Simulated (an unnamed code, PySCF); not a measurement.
System: InI (charge 0, triplet). The triplet is an excited state; the ground state of InI is a closed-shell singlet. 
Geometry from a B3LYP-D3(BJ)/def2-TZVP (unnamed code) optimisation:
SMILES: [In][I]
```xyz
2

In     0.0000     0.0000    -1.4550
I      0.0000     0.0000     1.3452
```
Charge 0, spin multiplicity 3.

Quantity: vertical ionisation energy (to the doublet state of charge +1; each state is the SCF solution reached for its spin), in eV. Cores are frozen in MP2, double hybrids, RPA and coupled cluster. Open shells: UHF or UKS. Spin-orbit coupling is left out. Frozen are the shells of the preceding noble gas and the d and f shells that filled before the atom's block. Past Kr the def2 sets carry scalar-relativistic core potentials. Basis-set limits of correlation are two-point, X^-3; Hartree-Fock from the larger set.

| level | program | vertical ionisation energy (eV) | minus last row |
|---|---|---|---|
| SVWN5/def2-TZVPD | unnamed code | 5.79 | -0.05 |
| PBE/def2-TZVPD | unnamed code | 5.66 | -0.18 |
| r2SCAN/def2-TZVPD | unnamed code | 5.83 | -0.01 |
| B3LYP/def2-TZVPD | unnamed code | 5.69 | -0.15 |
| BHLYP/def2-TZVPD | unnamed code | 5.66 | -0.18 |
| CAM-B3LYP/def2-TZVPD | unnamed code | 5.75 | -0.09 |
| CCSD/def2-SVPD | unnamed code | 5.69 | -0.15 |
| CCSD(T)/def2-TZVPPD | unnamed code | 5.74 | -0.10 |
| CCSD(T)/def2-QZVPPD | unnamed code | 5.79 | -0.05 |
| CCSD(T)/CBS(def2-TZVPPD,def2-QZVPPD) | unnamed code | 5.84 | 0.00 |

For comparison, minus the highest occupied orbital energy (PySCF): 3.18 eV at SVWN5/def2-TZVPD, 3.24 eV at TPSS/def2-TZVPD, 4.83 eV at M06-2X/def2-TZVPD.
